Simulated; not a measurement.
Cf V, 94 electrons, occupied as [Rn] 5f8. Calculated with a radial shooting solver on a logarithmic mesh with Libxc functionals: scalar-relativistic Kohn-Sham, PBEsol, spin-polarised, spherical densities, point nucleus; open shells are filled with parallel spins first (spin-orbit coupling, left out, can overturn this in heavy ions).

Normalised radial functions P(r) = r R(r), r in bohr:

```
   r/bohr * 6s down, o 6p down, + 6d down (the largest magnitude, 1.03, reaches the edge; | marks zero, & curves that meet)
0.0009412                             & *
 0.001265                             &  *
 0.001715                             &  *
 0.002324                             &  *
  0.00315                             &   *
 0.004235                             +o  *
  0.00574                             +o  *
 0.007779                             + o*
  0.01054                             + &
  0.01429                             &  o
  0.01921                          *  |+  o
  0.02603                        *    |+   o
  0.03528                       *     | + o
  0.04782                          *  | o+
  0.06429                           o | * +
  0.08713                       o     |   +  *
   0.1181                       o     | +   *
     0.16                          *+ |o
   0.2169                  *    +     |       o
   0.2916                        &    |      o
   0.3952                        o    | +        *
   0.5356                o            |        +    *
   0.7259                        &    |       +
    0.976     *                     + |             o
    1.323  *            +             |                        o
    1.793         +   *               |                    o
    2.429           +            *    |          o
    3.293                   +        *|  o
    4.427                          +  &
    5.999                            +&
```

6s down: eigenvalue -98.312 eV, 5 radial nodes at r = 0.0136, 0.0570, 0.147, 0.321, 0.686 bohr, <r> = 1.28 bohr, 90 % of the charge inside 1.81 bohr. 6p down: eigenvalue -64.165 eV, 4 radial nodes at r = 0.0546, 0.155, 0.353, 0.784 bohr, <r> = 1.56 bohr, 90 % of the charge inside 2.23 bohr. 6d down (empty): eigenvalue -34.110 eV, 3 radial nodes at r = 0.142, 0.373, 0.929 bohr, <r> = 2.17 bohr, 90 % of the charge inside 3.16 bohr.

Timing: the run behind this took 0.6 s on one thread (processor not recorded).
